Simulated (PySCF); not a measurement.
**Simulated absorption spectrum**

Species: Si(vinyl)(SiH3)3, C₂H₁₂Si₄.
Structure used (PBE0-D3(BJ)/def2-SVP), in Å, numbered top down from 1:
```
atom  x, y, z in Å
Si1   -0.095    0.182   -0.061
C2    -0.057    0.103    1.823
C3     0.429   -0.939    2.507
H4    -0.447    0.959    2.389
H5     0.834   -1.827    2.007
H6     0.445   -0.953    3.603
Si7    2.096    0.210   -0.897
H8     2.827   -1.016   -0.448
H9     2.833    1.415   -0.405
H10    2.079    0.233   -2.393
Si11  -1.207    2.108   -0.801
H12   -2.621    2.121   -0.312
H13   -1.215    2.141   -2.296
H14   -0.519    3.338   -0.297
Si15  -1.183   -1.701   -0.937
H16   -0.503   -2.952   -0.475
H17   -1.140   -1.664   -2.433
H18   -2.611   -1.742   -0.495
```

Computed, not measured: PySCF 2.14.0, density-fitted response routines, TDDFT CAM-B3LYP/def2-SVPD, vertical, gas phase, core orbitals frozen in the response.

Computed states:

| state | E (eV) | f |
| --- | --- | --- |
| S1 | 6.02 | 0.173 |
| S2 | 6.21 | 0.0017 |
| S3 | 6.26 | 0.0097 |
| S4 | 6.45 | 0.0049 |
| S5 | 6.55 | 0.074 |
| S6 | 6.68 | 0.034 |
| S7 | 6.73 | 0.050 |
| S8 | 6.98 | 0.0084 |
| S9 | 6.98 | 0.115 |
| S10 | 7.01 | 0.092 |

Each state is given a Gaussian of 0.5 eV full width at half maximum, with ε(max) = 2.175×10⁸ f / Δν̃ (Δν̃ the width in cm⁻¹). The width is an assumption, not a result. The curve ends short of the highest state used, and states not computed would add to its high-energy end.

**Question.** Give the broadened spectrum and its maxima.

**Answer.** 
```
λ (nm)  ε (L mol⁻¹ cm⁻¹)
 193.4              7531
 195.2              7270
 197.0              7462
 198.8              8028
 200.6              8783
 202.5              9522
 204.3              9929
 206.1              9897
 207.9              9384
 209.7              8451
 211.6              7158
 213.4              5811
 215.2              4496
 217.0              3323
 218.9              2303
 220.7              1559
 222.5              1015
 224.3               636
 226.1               385
 228.0               218
 229.8               123
 231.6                68
 233.4                36
 235.3                18
```

Maxima: 205 nm (6.05 eV), ε about 10000, made up of S1 (93%) (ε in L mol⁻¹ cm⁻¹; maxima over ε = 5, shares over 10%). At its high-energy end, 6.41 eV, the curve is still rising (ε about 7500, from S1, S5, S6 and S7).

**Question.** Coming from long wavelengths, where does ε first pass 100 L mol⁻¹ cm⁻¹?

**Answer.** At about 230 nm (5.38 eV), 0.64 eV below S1.

**Question.** What would ε be at 6.05 eV, the highest of these maxima, with half the width (0.25 eV)?

**Answer.** About 18200 L mol⁻¹ cm⁻¹ against 9970, a factor of about 1.8; a lone state at its own centre would give exactly 2.

**Question.** On this curve, what absorbance would a 10⁻⁴ mol/L sample give at 222 nm over a 1 cm path?

**Answer.** 222 nm is 5.585 eV, where ε is about 1100 L mol⁻¹ cm⁻¹, so A = ε c l ≈ 0.11 (Beer–Lambert, with the gas-phase spectrum and the assumed width).

The vertical ionisation energy (ΔSCF) is 9.11 eV, 2.10 eV above S10.

One conformer stands for the species.

The TDDFT CAM-B3LYP/def2-SVPD run behind this (18 atoms in its input) took 2 min of wall time on one thread of Intel Xeon 6975P-C, with a peak memory of 1.4 GiB. The host was shared with other jobs, which can slow a run.
